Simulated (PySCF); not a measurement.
From one molecule to another.

First species: Ag(CO)(SiH3), CH3AgOSi (singlet state).
Cartesian coordinates in Å at the PBE0-D3(BJ)/def2-SVP level; atoms count from 1:
```xyz
7
CH3AgOSi angstrom
Ag     0.005   -0.049    0.872
C      0.030   -0.052    3.000
O      0.045   -0.011    4.124
Si    -0.016    0.015   -1.552
H      1.309    0.401   -2.149
H     -1.006    0.999   -2.111
H     -0.367   -1.303   -2.184
```

Second species: C₃H₇BO₅S.
SMILES: `O=S(=O)(O)[C@H]1CCOBO1`

Levels: CAM-B3LYP/def2-SVPD for HOMO energy, LUMO energy, HOMO–LUMO gap and static isotropic polarisability; TDDFT CAM-B3LYP/def2-SVPD for lowest singlet excitation; TDA CAM-B3LYP/def2-SVPD for lowest triplet excitation (Tamm–Dancoff); ΔSCF CAM-B3LYP/def2-SVPD for vertical ionisation energy. Geometries: PBE0-D3(BJ)/def2-SVP. Each species is one conformer at its optimised geometry, gas phase (atoms past krypton carry core potentials, spin–orbit coupling is left out); the electronic structure was computed with PySCF and density fitting.

(1) Which of the two has the higher vertical ionisation energy, and by how much?

(2) Which of the two has the higher HOMO energy, and by how much?

(3) Which has the higher S1 energy?

(4) Which has the higher LUMO energy?

(5) Which of the two has the higher static isotropic polarisability, and by how much?

(6) Which has the higher T1 energy?

(7) Which of the two has the higher HOMO–LUMO gap, and by how much?

## Answers

(1) The second: 11.18 eV against 8.47 eV, a difference of 2.71 eV.

(2) The first: -7.65 eV against -10.42 eV, a difference of 2.77 eV.

(3) The second: 7.95 eV against 3.48 eV, a difference of 4.47 eV.

(4) The second: 0.39 eV against -1.46 eV, a difference of 1.85 eV.

(5) The second: 82.4 au against 79.5 au, a difference of 2.9 au.

(6) The second: 7.31 eV against 3.14 eV, a difference of 4.17 eV.

(7) The second: 10.81 eV against 6.19 eV, a difference of 4.62 eV.

On the first: The vertical singlet–triplet gap S1 − T1 is 0.34 eV (TDDFT singlet less Tamm–Dancoff triplet). The principal polarisabilities are 64.4, 64.5 and 109.4 au; their mean is the isotropic value. Atoms past krypton carry effective core potentials; spin–orbit coupling is left out.

On the second: The vertical singlet–triplet gap S1 − T1 is 0.64 eV (TDDFT singlet less Tamm–Dancoff triplet; S1: HOMO→LUMO, weight 0.74; T1: HOMO→LUMO+1, weight 0.27, beside HOMO−2→LUMO+1, weight 0.21). S1 lies 2.86 eV below the HOMO–LUMO gap; its leading configuration is HOMO→LUMO, weight 0.74.

Of two timed runs behind this (TDDFT CAM-B3LYP/def2-SVPD; inputs of 7 to 17 atoms), the shorter needed 29 s of wall time and the longer 19 min, on one thread of Arm Neoverse N1 (where recorded). Some hosts were shared, so the times are rough.
